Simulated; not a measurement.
Species: H3SiO, charge 0, doublet. H3SiO (SMILES [SiH2]O, doublet).
wB97X-D3(BJ)/def2-SVP geometry:
```
Si
O 1 1.6736
H 2 0.9630 1 116.53
H 1 1.4922 2 106.05 3 -175.94
H 1 1.5035 4 109.91 2 -120.75
```
Charge 0, spin multiplicity 2.

Hartree-Fock and CCSD(T) correlation energies in hartree. UHF or UKS for unpaired electrons; spin-orbit terms are left out. Cores are frozen in correlated methods. No relativity.

```
basis        X       E(HF)  E(corr, CCSD(T))
-----------  -  ----------  ----------------
cc-pV(T+d)Z  3  -365.58604          -0.38434
cc-pV(Q+d)Z  4  -365.59688          -0.41029
cc-pV(5+d)Z  5  -365.59925          withheld
```

Fit E(corr) = E∞ + A/X³ to X = 3 and 4, predict X = 5, and compare with the run.

A = (-0.38434 - (-0.41029))/(1/27 - 1/64) = 1.2119; E∞ = -0.41029 - A/64 = -0.42923; at X = 5, E∞ + A/125 = -0.41953. The run gave -0.41923, 0.30 mEh above the prediction. The same form on X = 4 and 5 gives E∞ = -0.42861, 0.62 mEh above the first estimate.
